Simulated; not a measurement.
Values are calculated unless marked as measured or tabulated.
At64+, 21 electrons, occupied as [Ar] 3d3. Level of theory: non-relativistic Kohn-Sham, LB94 model potential, spin-polarised, spherical densities, point nucleus; open shells are filled with parallel spins first (spin-orbit coupling, left out, can overturn this in heavy ions); relativity is left out, which matters for an element this heavy (a radial shooting solver on a logarithmic mesh with Libxc functionals).

Normalised radial functions P(r) = r R(r), r in bohr:

r,3s up,3p up,3d up
0.0005925,0.1491,0.0023,0.0000
0.0007354,0.1828,0.0035,0.0000
0.0009127,0.2234,0.0054,0.0000
0.001142,0.2739,0.0084,0.0001
0.001417,0.3319,0.0128,0.0001
0.001759,0.3996,0.0194,0.0002
0.002183,0.4776,0.0293,0.0004
0.002731,0.5685,0.0448,0.0007
0.003389,0.6641,0.0671,0.0013
0.004207,0.7633,0.0998,0.0024
0.005221,0.8587,0.1472,0.0045
0.006531,0.9415,0.2176,0.0085
0.008106,0.9882,0.3131,0.0156
0.01006,0.9798,0.4427,0.0282
0.01249,0.8889,0.6126,0.0504
0.01562,0.6777,0.8335,0.0905
0.01939,0.3404,1.0817,0.1560
0.02406,-0.1265,1.3399,0.2626
0.02986,-0.6809,1.5590,0.4293
0.03736,-1.2409,1.6608,0.6882
0.04637,-1.5987,1.5334,1.0373
0.05755,-1.5806,1.0868,1.4816
0.07142,-1.0384,0.2843,1.9809
0.08864,0.0133,-0.7833,2.4429
0.1109,1.3548,-1.8972,2.7358
0.1376,2.4010,-2.6104,2.7003
0.1708,2.7581,-2.6905,2.3014
0.212,2.3295,-2.1469,1.6370
0.2652,1.4244,-1.2741,0.9068
0.3292,0.6313,-0.5590,0.3855
0.4086,0.1891,-0.1682,0.1154
0.5071,0.0354,-0.0320,0.0224

3s up: eigenvalue -7612.8 eV, 2 radial nodes at r = 0.0228, 0.0884 bohr, <r> = 0.177 bohr, 90 % of the charge inside 0.256 bohr. 3p up: eigenvalue -7415.1 eV, 1 radial node at r = 0.0759 bohr, <r> = 0.167 bohr, 90 % of the charge inside 0.247 bohr. 3d up: eigenvalue -7088.9 eV, 0 radial nodes, <r> = 0.144 bohr, 90 % of the charge inside 0.218 bohr.

The calculation behind this took 0.19 s on one thread (processor not recorded).
